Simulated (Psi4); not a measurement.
**How methods differ on SnHSCl (SMILES [SH][Sn][Cl])**

SnHSCl has 4 atoms, charge 0, and is taken as a singlet. SMILES: `[SH][Sn][Cl]`. Geometry: relaxed at PBE0-D4/def2-TZVP.

```xyz
4

S     0.1857    1.4885   -0.4097
Sn   -1.3957   -0.3517   -0.3418
Cl    0.0888   -1.9503    0.6078
H     1.1767    0.7533    0.1234
```

Quantity: the dipole moment, in D. The values are calculated.

```
                                             level                    kind  program  value (D)  CPU time
                    TPSS/def2-SVP (core potential)                meta-GGA     Psi4       1.68      37 s
                   B3LYP/def2-SVP (core potential)           global hybrid     Psi4       1.76      17 s
                    PBE0/def2-SVP (core potential)           global hybrid     Psi4       1.80      14 s
               CAM-B3LYP/def2-SVP (core potential)  range-separated hybrid     Psi4       1.88      32 s
                 wB97M-V/def2-SVP (core potential)  range-separated hybrid     Psi4       1.87      90 s
wB97X-D/def2-SVP (density fitting, core potential)  range-separated hybrid     Psi4       1.95     5.2 s
                 wB97X-V/def2-SVP (core potential)  range-separated hybrid     Psi4       1.98      46 s
                   wB97X/def2-SVP (core potential)  range-separated hybrid     Psi4       2.02      29 s
```

The values span 1.68 to 2.02 D. Magnitudes only. CPU times are rough (shared hosts, several kinds of processor and program).

Timing: 8 timed runs behind this (inputs of 4 atoms) needed 5.4 to 90 s of wall time each (median 31 s), on one thread of various AMD EPYC and Intel Xeon processors. Launch command of the longest: `psi4 --qcschema clhssn.json -n 1 --memory 1600MB`. The machines were shared with other jobs.
